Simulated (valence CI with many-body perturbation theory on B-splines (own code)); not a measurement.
# Bk⁹²⁺: calculated level list

Level of theory: relativistic CI+MBPT: three valence electrons over a frozen Dirac-Fock core [He], a basis of 11 s, 11 p, 9 d, 7 f, 5 g, 2 h, 1 i functions for each j, with the one-electron correlation potential Σ1, the two-electron term Σ2, the three-electron term Σ3, Breit, model QED; selected CI, second order for the rest (own B-spline code, finite nucleus).

The last digits are not significant, and no measured levels were compared; by estimate large intervals hold to a few tenths of a per cent, small ones and those within an open d or f shell to about a per cent.

Levels 1 to 45 of 119, with energies above the lowest level, (2s^2 2p1/2) J=1/2. "Leading %" is the weight of the configuration and term that name the level; weights of strongly mixed levels are sums over their largest components and can fall short. In the jj column 3d3/2^4 stands for four electrons in 3d with j = 3/2.

| No. | Configuration | Term | J | E (Ry) | Leading % | Leading jj | g |
| --- | --- | --- | --- | --- | --- | --- | --- |
| 1 | 2s2.2p | 2P° | 1/2 | 0.0 | 100 | 2s^2 2p1/2 (100 %) | 0.569 |
| 2 | 2s.2p2 | 4P | 1/2 | 32.9 | 46 | 2s 2p1/2^2 (100 %) | 1.936 |
| 3 | 2s2.2p | 2P° | 3/2 | 390.9 | 99 | 2s^2 2p3/2 (99 %) | 1.269 |
| 4 | 2s.2p2 | 4P | 3/2 | 414.2 | 89 | 2s 2p1/2 2p3/2 (100 %) | 1.581 |
| 5 | 2s.2p2 | 2D | 5/2 | 417.3 | 65 | 2s 2p1/2 2p3/2 (100 %) | 1.262 |
| 6 | 2s.2p2 | 2D | 3/2 | 425.8 | 60 | 2s 2p1/2 2p3/2 (100 %) | 0.949 |
| 7 | 2s.2p2 | 2P | 1/2 | 425.9 | 67 | 2s 2p1/2 2p3/2 (100 %) | 1.276 |
| 8 | 2p3 | 2P° | 3/2 | 459.2 | 49 | 2p1/2^2 2p3/2 (99 %) | 1.274 |
| 9 | 2s.2p2 | 4P | 5/2 | 806.6 | 65 | 2s 2p3/2^2 (100 %) | 1.392 |
| 10 | 2s.2p2 | 2S | 1/2 | 818.5 | 67 | 2s 2p3/2^2 (100 %) | 1.894 |
| 11 | 2s.2p2 | 2P | 3/2 | 818.6 | 57 | 2s 2p3/2^2 (100 %) | 1.141 |
| 12 | 2p3 | 4S° | 3/2 | 844.4 | 56 | 2p1/2 2p3/2^2 (100 %) | 1.409 |
| 13 | 2p3 | 2D° | 5/2 | 845.8 | 100 | 2p1/2 2p3/2^2 (100 %) | 1.129 |
| 14 | 2p3 | 2P° | 1/2 | 852.4 | 100 | 2p1/2 2p3/2^2 (100 %) | 0.569 |
| 15 | 2p3 | 2P° | 3/2 | 1240.5 | 50 | 2p3/2^3 (100 %) | 1.264 |
| 16 | 2s2.3s | 2S | 1/2 | 1521.3 | 98 | 2s^2 3s (98 %) | 1.962 |
| 17 | 2s2.3p | 2P° | 1/2 | 1531.6 | 97 | 2s^2 3p1/2 (97 %) | 0.634 |
| 18 | 2s.2p.3s | 4P° | 1/2 | 1543.2 | 86 | 2s 2p1/2 3s (99 %) | 2.342 |
| 19 | 2s.2p.3s | 4P° | 3/2 | 1545.7 | 57 | 2s 2p1/2 3s (100 %) | 1.484 |
| 20 | 2s.2p.3s | 2P° | 1/2 | 1549.6 | 96 | 2s 2p1/2 3s (99 %) | 0.617 |
| 21 | 2s.2p.3p | 4D | 1/2 | 1551.8 | 72 | 2s 2p1/2 3p1/2 (100 %) | 0.224 |
| 22 | 2s.2p.3p | 4D | 3/2 | 1554.2 | 38 | 2s 2p1/2 3p1/2 (100 %) | 1.039 |
| 23 | 2s.2p.3p | 4P | 1/2 | 1560.2 | 44 | 2s 2p1/2 3p1/2 (99 %) | 1.855 |
| 24 | 2p2.3s | 4P | 1/2 | 1581.5 | 44 | 2p1/2^2 3s (98 %) | 1.965 |
| 25 | 2p2.3p | 2P° | 1/2 | 1589.2 | 47 | 2p1/2^2 3p1/2 (98 %) | 0.625 |
| 26 | 2s2.3p | 2P° | 3/2 | 1647.1 | 99 | 2s^2 3p3/2 (99 %) | 1.305 |
| 27 | 2s2.3d | 2D | 3/2 | 1652.8 | 98 | 2s^2 3d3/2 (98 %) | 0.772 |
| 28 | 2s.2p.3p | 4P | 3/2 | 1668.9 | 32 | 2s 2p1/2 3p3/2 (100 %) | 1.374 |
| 29 | 2s.2p.3p | 2D | 5/2 | 1671.5 | 43 | 2s 2p1/2 3p3/2 (99 %) | 1.280 |
| 30 | 2s.2p.3p | 2D | 3/2 | 1672.2 | 42 | 2s 2p1/2 3p3/2 (100 %) | 1.219 |
| 31 | 2s.2p.3p | 2P | 1/2 | 1672.5 | 45 | 2s 2p1/2 3p3/2 (100 %) | 1.344 |
| 32 | 2s.2p.3d | 4F° | 3/2 | 1673.6 | 66 | 2s 2p1/2 3d3/2 (100 %) | 0.580 |
| 33 | 2s.2p.3d | 2F° | 5/2 | 1676.3 | 38 | 2s 2p1/2 3d3/2 (100 %) | 0.965 |
| 34 | 2s.2p.3d | 2P° | 3/2 | 1677.8 | 30 | 2s 2p1/2 3d3/2 (100 %) | 1.095 |
| 35 | 2s.2p.3d | 4D° | 1/2 | 1678.2 | 51 | 2s 2p1/2 3d3/2 (100 %) | 0.453 |
| 36 | 2s2.3d | 2D | 5/2 | 1680.3 | 98 | 2s^2 3d5/2 (98 %) | 1.175 |
| 37 | 2s.2p.3d | 4P° | 5/2 | 1701.6 | 32 | 2s 2p1/2 3d5/2 (100 %) | 1.282 |
| 38 | 2s.2p.3d | 2F° | 7/2 | 1704.2 | 43 | 2s 2p1/2 3d5/2 (100 %) | 1.194 |
| 39 | 2s.2p.3d | 2D° | 3/2 | 1704.5 | 18 | 2s 2p1/2 3d5/2 (58 %) | 1.201 |
| 40 | 2s.2p.3d | 2F° | 5/2 | 1705.3 | 43 | 2s 2p1/2 3d5/2 (100 %) | 1.069 |
| 41 | 2p2.3p | 2P° | 3/2 | 1707.3 | 19 | 2p1/2^2 3p3/2 (58 %) | 1.242 |
| 42 | 2p2.3d | 2D | 3/2 | 1710.5 | 44 | 2p1/2^2 3d3/2 (99 %) | 0.770 |
| 43 | 2p2.3d | 2D | 5/2 | 1738.7 | 38 | 2p1/2^2 3d5/2 (99 %) | 1.174 |
| 44 | 2s.2p.3s | 4P° | 5/2 | 1935.6 | 100 | 2s 2p3/2 3s (100 %) | 1.535 |
| 45 | 2s.2p.3s | 2P° | 3/2 | 1938.8 | 74 | 2s 2p3/2 3s (100 %) | 1.357 |

The ionisation energy to 2s2 1S_0 of the next ion comes out as 36143 eV (NIST: 36200 ± 400 eV (theoretical)). All 119 levels together are meant to be complete up to 2125.3 Ry.

Time and hardware: the calculation behind this needed 1.9 min (wall time) on one thread of Arm Neoverse V2. The host was shared with other jobs.
